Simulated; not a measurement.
Mulliken charges of C2H4AlClO, SMILES `O/[C]([AlH2])=C\Cl` from ωB97M-V/def2-TZVPP (PBE0-D4/def2-TZVP geometry).

```tsv
atom	x (Å)	y (Å)	z (Å)	charge (e)
O1	0.907	1.459	-0.150	-0.291
C2	0.175	0.329	-0.039	-0.045
Al3	1.036	-1.397	0.281	0.417
C4	-1.162	0.316	-0.138	-0.073
Cl5	-2.065	1.768	-0.421	-0.095
H6	0.309	2.206	-0.306	0.179
H7	2.605	-1.522	0.419	-0.099
H8	0.045	-2.628	0.388	-0.114
H9	-1.762	-0.577	-0.052	0.121
```

Task: By hand: the dipole of these point charges (1 e Å = 4.8032 D).

Result: Σ q r = (0.020, -0.438, 0.066) e Å, of length 0.443 e Å = 2.13 D.

Task: How does the dipole of the full density compare? (Best estimate.)

Result: the program gave: (-0.045, -0.094, 0.010) e Å, 0.50 D; the point charges give 4.26 times that, at 28° from its direction.

Point charges leave out the atoms' own dipoles, such as those of lone pairs, and Mulliken's split depends on the basis, so the two needn't agree.

Wall-clock times of runs on this molecule (9 atoms): PBE0-D4/def2-TZVPP single point, 2.5 s; wB97M-V/def2-TZVPP single point, 9 s; PBE0-D4/def2-TZVP relaxation, 22 s. They ran on 4 threads of Arm Neoverse V2. The hosts were shared, and the program was a development build.
